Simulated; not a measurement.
`O[SiH](F)C[SiH3]` and `N[SiH](F)C[SiH3]` differ in one atom or group.

PBE0-D4/def2-TZVP geometries, multiplicity 1. Each molecule was computed in one conformer, which needn't be the lowest.

| property | `O[SiH](F)C[SiH3]` |
| --- | --- |
| HOMO–LUMO gap (B3LYP/def2-TZVPP) / eV | 8.62 |
| HOMO energy (PBE/def2-TZVPP) / eV | -7.36 |
| LUMO energy (ωB97M-V/def2-TZVPP) / eV | 1.84 |
| LUMO energy (PBE0/def2-TZVPP) / eV | 0.39 |
| size of the dipole moment (PBE/def2-TZVPP) / D | 2.25 |
| LUMO energy (PBE/def2-TZVPP) / eV | -0.44 |

Problem. What does the change do to each property? (Estimate.)

Solution. The program gave:
| property | `N[SiH](F)C[SiH3]` | shift |
| --- | --- | --- |
| HOMO–LUMO gap (B3LYP/def2-TZVPP) / eV | 8.00 | -0.62 |
| HOMO energy (PBE/def2-TZVPP) / eV | -6.53 | 0.83 |
| LUMO energy (ωB97M-V/def2-TZVPP) / eV | 1.98 | 0.14 |
| LUMO energy (PBE0/def2-TZVPP) / eV | 0.52 | 0.13 |
| size of the dipole moment (PBE/def2-TZVPP) / D | 1.28 | -0.97 |
| LUMO energy (PBE/def2-TZVPP) / eV | -0.28 | 0.16 |

With PBE0 the HOMO rises by 0.74 eV and the LUMO rises by 0.13 eV, so the gap narrows by about 0.61 eV. PBE moves the HOMO by 0.83 eV and ωB97M-V by 0.54 eV. Dipoles are sizes alone; their direction can turn.

B3LYP here is the variant with VWN-RPA as its local correlation; programs differ in this.

Positive LUMOs are unbound, so they and the gaps depend on the basis.

Wall-clock times of runs on species here (12 to 13 atoms): PBE0-D4/def2-TZVPP single point (2 runs), 3.3 to 5.5 s each; wB97M-V/def2-TZVPP single point (2 runs), 13 to 21 s each; PBE0-D4/def2-TZVP relaxation (2 runs), 43 to 72 s each. They ran on 4 threads of Arm Neoverse V1 or Arm Neoverse V2. The hosts were shared, and the program was a development build.
